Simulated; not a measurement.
AgCl (SMILES [Cl][Ag]), singlet, at a GFN2-xTB geometry (such geometries of metal compounds can be far from the true shape) (core potentials on Ag), with bond 1-2 at 1.8 times its length. The run stays on the closed-shell solution (⟨S²⟩ = 0). It wasn't checked for a lower broken-symmetry solution, which a stretched bond can have.

The input:
Input:
```yaml
crystal:
  periodic: [false, false, false]
  atoms:
    - {symbol: Ag, position_ang: [0.00000000, 0.00000000, -2.35590789]}
    - {symbol: Cl, position_ang: [0.00000000, 0.00000000, 1.62357288]}
basis:
  gaussian:
    orbitals: def2-SVP
hamiltonian:
  xc: pbe0
scf: {lower_state_search: off}
magnetization: {spin_polarized: true}
```

What does this run give for the total energy, number of basis functions?


```json
{
 "total_energy": "-606.7823 Eh",
 "number_of_basis_functions": "49"
}
```
